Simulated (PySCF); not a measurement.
Match the calculated data to a structure.

All candidates are C4H14InN.

| technique | computed result |
| --- | --- |
| UV, strongest line | among the 10 lowest singlet transitions: S7 at 7.70 eV (161 nm, f = 0.386) [TDDFT CAM-B3LYP/def2-SVPD] |
| 13C NMR | chemical shifts (computed TMS as zero) by class: 58.9 (1 C), 47.6 (2 C), 16.0 (1 C) ppm [GIAO KT2/pcSseg-1 (def2-TZVP on In)] |
| Dipole | 4.33 D [CAM-B3LYP/def2-SVPD] |
| UV, first state | lowest singlet excitation: 6.28 eV (198 nm, f = 0.002) [TDDFT CAM-B3LYP/def2-SVPD] |
| 1H NMR | chemical shifts (computed TMS as zero) by class: 5.29 (3 H), 2.36 (2 H), 2.36 (6 H), 1.38 (3 H) ppm [GIAO KT2/pcSseg-1 (def2-TZVP on In)] |
| Rotational structure | rotational constants A, B, C: 2.669, 1.201, 1.022 GHz [PBE0-D3(BJ)/def2-SVP] |

Electronic properties: PySCF, gas phase, density fitting. Levels stand in brackets. The structure is a single PBE0-D3(BJ)/def2-SVP conformer in the gas phase; no vibrational or solvent corrections. Atoms past krypton carry effective core potentials; spin–orbit coupling is left out. NMR classes are plain means over equivalent atoms (diastereotopic ones count apart unless rotation or inversion swaps them), as if these changed places fast.

**Question.** Which candidate is it?
A. `[H][In]([H])([H])<-[NH2]C(C)(C)C` (In(NH2tBu)H3)
B. `C[NH2]->[In]([CH3])([CH3])[CH3]` (In(NH2Me)Me3)
C. `[H][In]([H])([H])<-[N](C)(C)CC` (In(NMe2Et)H3)

**Answer.** C. It is `[H][In]([H])([H])<-[N](C)(C)CC`. 4 carbons fall into 3 classes; from least to most shielded: carbon bonded to C, N and 2 H (58.9 ppm), carbon bonded to N and 3 H (47.6 ppm, 2 C, up to 6.9 ppm apart in this geometry), carbon bonded to C and 3 H (16.0 ppm). Hydrogen classes from least to most shielded: 3 H on an indium bonded to N and 3 H (5.29 ppm), 2 H on a carbon bonded to C, N and 2 H (2.36 ppm, a mean of values up to 1.0 ppm apart in this geometry), 6 H on 2 like atoms (carbon bonded to N and 3 H) (2.36 ppm, a mean of values up to 1.7 ppm apart in this geometry), 3 H on a carbon bonded to C and 3 H (1.38 ppm, a mean of values up to 0.6 ppm apart in this geometry). The optimised geometry has point group C1 and is an asymmetric top. NMR values of atoms bound to In lack the spin–orbit term that these neighbours bring.

The others, at the same levels:
- `[H][In]([H])([H])<-[NH2]C(C)(C)C` fails: it has 2 carbon classes against 3; its computed 13C shifts are 51.6 (1 C), 32.1 (3 C) ppm, 1H shifts are 5.15 (3 H), 1.54 (2 H), 1.31 (9 H) ppm and rotational constant A is 4.158 GHz (against 2.669 GHz).
- `C[NH2]->[In]([CH3])([CH3])[CH3]` fails: it has 2 carbon classes against 3; its computed 13C shifts are 30.3 (1 C), -10.5 (3 C) ppm, 1H shifts are 2.52 (3 H), 0.87 (2 H), -0.37 (9 H) ppm and rotational constant A is 2.125 GHz (against 2.669 GHz).

Wall-clock times with 20 atoms in the input: KT2/pcSseg-1 In:def2-TZVP NMR shielding (3 runs), 41 to 61 s each; TDDFT CAM-B3LYP/def2-SVPD, 1.7 min; PBE0-D3(BJ)/def2-SVP geometry optimisation (3 runs), 99 s to 3.3 min each. They ran on one thread of Arm Neoverse V1 or Arm Neoverse V2. This isn't a like-for-like benchmark. The hosts were shared, so the times are rough.
